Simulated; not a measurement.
The numbers below are computed, except where a source is named.
All-electron atom: Pb41+ in [Kr] 4d5.

Level of theory: non-relativistic Kohn-Sham, SCAN, spin-polarised, spherical densities, point nucleus; open shells are filled with parallel spins first (spin-orbit coupling, left out, can overturn this in heavy ions); meta-GGA in the generalised Kohn-Sham scheme; relativity is left out, which matters for an element this heavy (a radial shooting solver on a logarithmic mesh with Libxc functionals).

Energy parts (eV):
part                       energy
total                  -502614.73
kinetic                 502551.76
electron-nucleus      -1113023.41
Hartree                 115724.44
exchange-correlation     -7867.52

Orbitals (lengths in bohr, moments of r in powers of bohr; <r^-3> diverges for s and p1/2; r(90%) holds 90 % of the orbital's charge):
\begin{tabular}{lrrrr}
orbital & occ. & eigenvalue (eV) & r(90%) & <r^-3> \\ \hline
1s up & 1 & -80933.97 & 0.0328 & - \\
1s down & 1 & -80933.39 & 0.0328 & - \\
2s up & 1 & -15204.66 & 0.119 & - \\
2s down & 1 & -15201.06 & 0.119 & - \\
2p up & 3 & -14706.46 & 0.106 & 19620 \\
2p down & 3 & -14702.22 & 0.106 & 19620 \\
3s up & 1 & -4997.050 & 0.280 & - \\
3s down & 1 & -4992.669 & 0.280 & - \\
3p up & 3 & -4763.965 & 0.272 & 4431 \\
3p down & 3 & -4759.577 & 0.272 & 4439 \\
3d up & 5 & -4335.484 & 0.246 & 789.8 \\
3d down & 5 & -4330.221 & 0.245 & 789.9 \\
4s up & 1 & -2289.154 & 0.541 & - \\
4s down & 1 & -2269.509 & 0.543 & - \\
4p up & 3 & -2183.493 & 0.542 & 1387 \\
4p down & 3 & -2163.731 & 0.544 & 1374 \\
4d up & 5 & -1995.714 & 0.537 & 237.5 \\
\end{tabular}

The highest occupied level is 4d up at -1995.7 eV. The density falls to 0.001 e/bohr^3 at r = 1.01 bohr. For comparison, the ionisation energy in NIST's Atomic Spectra Database is 2004 eV (theoretical). In exact Kohn-Sham theory the highest level is minus the ionisation energy, but local and semilocal functionals leave it too shallow, through self-interaction and a potential that decays too fast; potentials with the right tail come closer. Virial ratio -V/T = 2.00013. The spin density at the nucleus is 7.94 e/bohr^3 (1s -2.57, 2s 1.98, 3s -8.69, 4s 17.22). Summed over all electrons, <r^2> = 2.758 bohr^2, which gives a Langevin (diamagnetic) susceptibility term of -2.18 x 10^-6 cm^3/mol.

Empty levels of this run are not shown, since the potential may be unsettled where no density lies.

Time and hardware: the calculation behind this needed 0.19 s of wall time on one thread (processor not recorded).
